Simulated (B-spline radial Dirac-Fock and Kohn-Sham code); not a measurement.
## Anomalous scattering factors of Bk, 6.4039 keV to 76.04 keV

Method: the dispersion relation over Dirac-Hartree-Slater subshell photoionisation cross sections, with the Kissel-Pratt high-energy constant (isolated atom, no bound-bound lines or fine structure). Computed with a radial atomic solver. The forward scattering factor is f₀ + f′ + i f″.

Edges near this range: L1 25256.0 eV, L2 24371.0 eV, L3 19435.0 eV, M1 6545.0 eV, M2 6138.0 eV, M3 4976.0 eV.

| hν (eV) | λ (Å) | f′ (e) | f″ (e) |
| --- | --- | --- | --- |
| 6403.9 | 1.936 | -9.343 | 22.272 |
| 6930.3 | 1.789 | -7.307 | 20.700 |
| 8047.8 | 1.541 | -5.219 | 16.629 |
| 9251.7 | 1.340 | ? | ? |
| 9625 | 1.288 | -4.298 | 12.736 |
| 9828 | 1.262 | -4.254 | 12.341 |
| 12000 | 1.033 | -4.291 | 9.098 |
| 15000 | 0.8266 | -5.160 | 6.434 |
| 17479.3 | 0.7093 | -6.626 | 5.063 |
| 22162.9 | 0.5594 | -6.121 | 8.016 |
| 24209.8 | 0.5121 | -7.811 | 6.896 |
| 27650 | 0.4484 | -3.636 | 9.222 |
| 30000 | 0.4133 | -2.614 | 8.146 |
| 33150 | 0.3740 | -1.915 | 6.982 |
| 40000 | 0.3100 | -1.344 | 5.198 |
| 42700 | 0.2904 | -1.270 | 4.684 |
| 42770 | 0.2899 | -1.268 | 4.672 |
| 44740 | 0.2771 | -1.241 | 4.347 |
| 55420 | 0.2237 | -1.285 | 3.074 |
| 72510 | 0.1710 | -1.555 | 1.974 |
| 76040 | 0.1631 | -1.618 | 1.825 |

Question: What are f′ and f″ at Ga Kα (9251.7 eV)?

Answer: f′ = -4.412 and f″ = 13.515 electrons. By the optical theorem f″ corresponds to a photoabsorption cross section 2 rₑ λ f″ = 102000 b.
